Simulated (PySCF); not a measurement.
Intended: HCu, charge -1, doublet, at a GFN2-xTB geometry (such geometries of metal compounds can be far from the true shape) (the multiplicity is a formal guess) (in this run its highest filled SCF level lies above zero, so its values depend strongly on the basis, on diffuse functions most of all), M062X/cc-pVTZ in PySCF.

Input for PySCF:
```python
from pyscf import gto, scf, dft

mol = gto.M(
    atom='''
Cu   -0.000000   -0.000000   -0.052141
H     0.000000    0.000000    1.512090
''',
    basis='cc-pvtz',
    charge=-1,
    spin=1,
    verbose=4,
)

mf = dft.UKS(mol)
mf.xc = 'm062x'
mf.kernel
print('E =', mf.e_tot)
```

Output, abridged:

```
PySCF version 2.14.0

[INPUT] verbose = 4
[INPUT] num. atoms = 2
[INPUT] num. electrons = 31
[INPUT] charge = -1
[INPUT] spin (= nelec alpha-beta = 2S) = 1
[INPUT] symmetry False subgroup None
[INPUT] Mole.unit = angstrom
[INPUT] Symbol           X                Y                Z      unit          X                Y                Z       unit  Magmom
[INPUT]  1 Cu     0.000000000000   0.000000000000  -0.052141000000 AA    0.000000000000   0.000000000000  -0.098532209861 Bohr   0.0
[INPUT]  2 H      0.000000000000   0.000000000000   1.512090000000 AA    0.000000000000   0.000000000000   2.857435975694 Bohr   0.0

nuclear repulsion = 9.81066039266579
number of shells = 15
number of NR pGTOs = 147
number of NR cGTOs = 82
basis = cc-pvtz
ecp = {}
E = 0
```

Problem. Diagnose this run.

Solution. mf.kernel was named but not called. No SCF is run; the script ends without an error and prints an energy of 0. Mend: mf.kernel().
```diff
 mf.xc = 'm062x'
-mf.kernel
-print('E =', mf.e_tot)
+mf.kernel()
```
The mended run converges to -1641.08268 Eh.
